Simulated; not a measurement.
Results of a calculation; reference values are marked as such.
Species: Cf61+. Configuration: [Kr] 4d1 (the NIST ground configuration).

Code: a radial shooting solver on a logarithmic mesh with Libxc functionals. Model: non-relativistic Kohn-Sham, TPSS, spin-polarised, spherical densities, point nucleus; open shells are filled with parallel spins first (spin-orbit coupling, left out, can overturn this in heavy ions); meta-GGA in the generalised Kohn-Sham scheme; relativity is left out, which matters for an element this heavy.

Energy parts (eV):
| part | energy |
|---|---|
| total | -728599.03 |
| kinetic | 728540.77 |
| electron-nucleus | -1576250.04 |
| Hartree | 128243.74 |
| exchange-correlation | -9133.50 |

Orbitals (lengths in bohr, moments of r in powers of bohr; <r^-3> diverges for s and p1/2; r(max) is where P^2 peaks):
\begin{tabular}{lrrrrr}
orbital & occ. & eigenvalue (eV) & <r^-3> & <r^4> & r(max) \\ \hline
1s down & 1 & -118171.5 & - & 2.538e-07 & 0.01024 \\
1s up & 1 & -118171.5 & - & 2.538e-07 & 0.01024 \\
2s up & 1 & -23678.87 & - & 0.00003902 & 0.05527 \\
2s down & 1 & -23676.90 & - & 0.00003902 & 0.05527 \\
2p up & 3 & -23071.70 & 34330 & 0.00002410 & 0.04276 \\
2p down & 3 & -23070.24 & 34340 & 0.00002410 & 0.04275 \\
3s up & 1 & -8553.660 & - & 0.001131 & 0.1474 \\
3s down & 1 & -8552.852 & - & 0.001130 & 0.1474 \\
3p up & 3 & -8266.734 & 8215 & 0.0009675 & 0.1378 \\
3p down & 3 & -8265.841 & 8217 & 0.0009665 & 0.1378 \\
3d up & 5 & -7745.279 & 1502 & 0.0005977 & 0.1070 \\
3d down & 5 & -7743.676 & 1502 & 0.0005974 & 0.1070 \\
4s up & 1 & -4248.333 & - & 0.01417 & 0.3001 \\
4s down & 1 & -4243.620 & - & 0.01419 & 0.3001 \\
4p up & 3 & -4115.078 & 2842 & 0.01360 & 0.2942 \\
4p down & 3 & -4110.253 & 2838 & 0.01362 & 0.2943 \\
4d up & 1 & -3881.397 & 506.5 & 0.01184 & 0.2766 \\
4d down & 0 & -3876.399 & 506.4 & 0.01186 & 0.2766 \\
\end{tabular}

The highest occupied level is 4d up at -3881.4 eV. Summed over all electrons, <r^2> = 1.315 bohr^2, which gives a Langevin (diamagnetic) susceptibility term of -1.04 x 10^-6 cm^3/mol. Virial ratio -V/T = 2.00008. The electron density at the nucleus is 6.819e+05 e/bohr^3.

Cost: the run behind this needed 0.11 s of wall time on one thread (processor not recorded).
